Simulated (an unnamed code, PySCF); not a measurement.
fluoroethane (C2H5F), singlet, geometry from GFN2-xTB. Base run: CASSCF(4,5)/cc-pVDZ in PySCF.

The PySCF input:
```python
from pyscf import gto, scf, mcscf
import numpy

mol = gto.M(
    atom='''
C     1.18325814   -0.13796131    0.24648397
C    -0.31033671   -0.40122730    0.21979882
F    -0.95478815    0.57674592   -0.50155248
H     1.67852231   -0.91696751    0.81868285
H     1.58089564   -0.13113502   -0.76533022
H     1.38589035    0.82600385    0.70652908
H    -0.74383273   -0.38101401    1.22513397
H    -0.54591072   -1.35246895   -0.26874016
''',
    basis='cc-pvdz',
    verbose=4,
)

mf = scf.RHF(mol)
mf.kernel()
mc = mcscf.CASSCF(mf, 5, 4)
mc.fix_spin_(ss=0.0)
mc.kernel()
occ = numpy.linalg.eigvalsh(mc.fcisolver.make_rdm1(mc.ci, mc.ncas, mc.nelecas))[::-1]
ss = mc.fcisolver.spin_square(mc.ci, mc.ncas, mc.nelecas)[0]
print('natural occupations', occ.round(4), ' <S^2>', round(ss, 4))
```

Programs used: unnamed code, PySCF; a row that names a program was run with it.

The base run was repeated with changes; each row names its change, and settings that it needs were set with it.

| change | ΔE vs base (kcal/mol) | natural occupations | <S^2> of the state |
|---|---|---|---|
| base | 0.000 | 1.98 1.98 0.02 0.02 0.00 | 0.00 |
| active space = 6 electrons, 7 orbitals | -9.81 | 1.98 1.98 1.98 0.02 0.02 0.02 0.00 | 0.00 |
| fix_spin_ = off | 0.000 | 1.98 1.98 0.02 0.02 0.00 | 0.00 |
| code = unnamed | -9.46 | - | - |
| orbitals = fixed (CASCI); correction = SC-NEVPT2 | … | … | 0.00 |
| conv_tol = 1e-5 | 0.000 | 1.98 1.98 0.02 0.02 0.00 | 0.00 |
| solver = newton | 0.000 | 1.98 1.98 0.02 0.02 0.00 | 0.00 |
| active space = 4 electrons, 3 orbitals | … | … | 0.00 |
| state_average = 2 states | … | - | - |
| correction = SC-NEVPT2 | -274.4 | 1.98 1.98 0.02 0.02 0.00 | 0.00 |
| code = unnamed; correction = SC-NEVPT2, all electrons | -274.0 | - | - |

Task: What belongs in the gaps?

Result: 
- orbitals = fixed (CASCI); correction = SC-NEVPT2, ΔE vs base (kcal/mol): -275.9
- orbitals = fixed (CASCI); correction = SC-NEVPT2, natural occupations: 2.00 2.00 0.00 0.00 0.00
- active space = 4 electrons, 3 orbitals, ΔE vs base (kcal/mol): 15.73
- active space = 4 electrons, 3 orbitals, natural occupations: 2.00 1.98 0.02
- state_average = 2 states, ΔE vs base (kcal/mol): 10.02

Active orbitals are taken around the Fermi level unless the row says otherwise; CASSCF can end in different local minima, and two programs can end on different orbitals. State-averaged rows give the lowest state.

The unnamed code warned in this series: other orbitals give a lower active-space energy.
